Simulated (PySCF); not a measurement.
# Ionisation energy of At⁵⁵⁺ by level of theory

At⁵⁵⁺ [Ar] 3d10 4s2 → At⁵⁶⁺ [Ar] 3d10 4s1 [4s1/2^1, M_J = 1/2], as a difference of total energies. Calculation: PySCF 2.14, in an even-tempered Gaussian basis (16 s from 8.9 bohr⁻², ratio 2.8; 13 p from 12 bohr⁻², ratio 2.8; 8 d from 21 bohr⁻², ratio 2.8; 4 f from 46 bohr⁻², ratio 3); the two-component X2C-1e Hamiltonian. Correlated levels: [Ne] frozen; the 72 highest virtual spinors dropped. "Screened" scales the spin-orbit matrix elements by Boettger's factors to mimic the two-electron term; Breit and QED terms are absent.

| method | ionisation energy (eV) |
| --- | --- |
| GHF (spin-free) | 3552.2 |
| GMP2 (spin-free) | 3554.9 |
| GHF (screened spin-orbit) | 3551.4 |
| GMP2 (screened spin-orbit) | 3554.4 |

Task: How much does correlation contribute at GMP2 (screened spin-orbit)?

Result: 3554.4 − (3551.4) = 3.0 eV, measured against GHF (screened spin-orbit).

Breit and QED terms and the two-electron picture change are absent.

For comparison: 3573 ± 5 eV (theoretical estimate listed by NIST; NIST Atomic Spectra Database, ionization energies).
